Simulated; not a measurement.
Results of a calculation; reference values are marked as such.
Species: Ge. Configuration: [Ar] 3d10 4s2 4p2. Code: a radial shooting solver on a logarithmic mesh with Libxc functionals. Model: Dirac Kohn-Sham, BP86, spin-unpolarised, spherical densities, point nucleus; open shells fill j = l - 1/2 first.

Normalised radial functions P(r) = r R(r) (large component), r in bohr:

| r | 3p1/2 | 4p3/2 |
|---|---|---|
| 0.001567 | 0.0018 | 0.0002 |
| 0.002073 | 0.0028 | 0.0003 |
| 0.002743 | 0.0043 | 0.0006 |
| 0.003601 | 0.0067 | 0.0010 |
| 0.004764 | 0.0107 | 0.0017 |
| 0.006303 | 0.0172 | 0.0028 |
| 0.00834 | 0.0276 | 0.0048 |
| 0.01104 | 0.0445 | 0.0080 |
| 0.0146 | 0.0711 | 0.0131 |
| 0.01916 | 0.1108 | 0.0210 |
| 0.02536 | 0.1715 | 0.0331 |
| 0.03355 | 0.2579 | 0.0506 |
| 0.04439 | 0.3726 | 0.0741 |
| 0.05874 | 0.5086 | 0.1023 |
| 0.07772 | 0.6408 | 0.1301 |
| 0.102 | 0.7170 | 0.1465 |
| 0.135 | 0.6666 | 0.1365 |
| 0.1786 | 0.4099 | 0.0828 |
| 0.2363 | -0.0711 | -0.0185 |
| 0.3126 | -0.6737 | -0.1428 |
| 0.4137 | -1.1751 | -0.2337 |
| 0.543 | -1.3503 | -0.2293 |
| 0.7184 | -1.1580 | -0.1019 |
| 0.9506 | -0.7508 | 0.1190 |
| 1.258 | -0.3617 | 0.3609 |
| 1.664 | -0.1236 | 0.5455 |
| 2.184 | -0.0291 | 0.6167 |
| 2.89 | -0.0039 | 0.5647 |
| 3.824 | -0.0003 | 0.4212 |
| 5.06 | 0.0000 | 0.2503 |
| 6.695 | 0.0000 | 0.1129 |
| 8.858 | 0.0000 | 0.0372 |

3p1/2: eigenvalue -118.41 eV, 1 radial node at r = 0.228 bohr, <r> = 0.640 bohr, 90 % of the charge inside 0.984 bohr. 4p3/2 (empty): eigenvalue -3.894 eV, 2 radial nodes at r = 0.226, 0.826 bohr, <r> = 2.91 bohr, 90 % of the charge inside 4.60 bohr.

The run behind this took 0.13 s on one thread (processor not recorded).
